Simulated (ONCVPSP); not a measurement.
Pseudopotential generation for chromium: ONCV, PBE, scalar-relativistic.

The input file (ONCVPSP 4.0.1):

```
# ATOM AND REFERENCE CONFIGURATION
# atsym  z   nc   nv     iexc    psfile
  Cr 24.00    3    3        4      upf
#
#   n    l    f
    1    0    2.00
    2    0    2.00
    2    1    6.00
    3    0    2.00
    3    1    6.00
    3    2    6.00
#
# PSEUDOPOTENTIAL AND OPTIMIZATION
# lmax
    2
#
#   l,   rc,      ep,       ncon, nbas, qcut
    0    1.45    0.00    4    7   10.10
    1    1.05    0.00    4    8    8.30
    2    1.75    0.00    5   10    8.00
#
# LOCAL POTENTIAL
# lloc, lpopt,  rc(5),   dvloc0
    4    5    1.00    3.00
#
# VANDERBILT-KLEINMAN-BYLANDER PROJECTORs
# l, nproj, debl
    0    2    1.30
    1    2    1.70
    2    2    2.30
#
# MODEL CORE CHARGE
# icmod, fcfact, rcfact
    3    4.00    1.05
#
# LOG DERIVATIVE ANALYSIS
# epsh1, epsh2, depsh
   -4.00    5.00    0.02
#
# OUTPUT GRID
# rlmax, drl
    6.00    0.01
#
# TEST CONFIGURATIONS
# ncnf
    4
# nvcnf
#   n    l    f
    4
    3    0    2.00
    3    1    6.00
    3    2    5.00
    4    0    1.00
#
    3
    3    0    2.00
    3    1    6.00
    3    2    5.00
#
    3
    3    0    2.00
    3    1    6.00
    3    2    4.00
#
    5
    3    0    2.00
    3    1    6.00
    3    2    4.00
    4    0    1.00
    4    1    1.00
#
```

Command:

```bash
oncvpsp.x < Cr.dat > Cr.out
```

Output (shortened: citation, most of the input echo, consistency checks and plot data are left out):

```
ONCVPSP  (Optimized Norm-Conservinng Vanderbilt PSeudopotential)
scalar-relativistic version 4.0.1

sratom123: lschfb convergence ERROR n,l,iter=   3   2   4
```

The run stopped because the all-electron bound-state solver failed for one shell.

The run took about 0.05 s on one core of a shared server CPU.
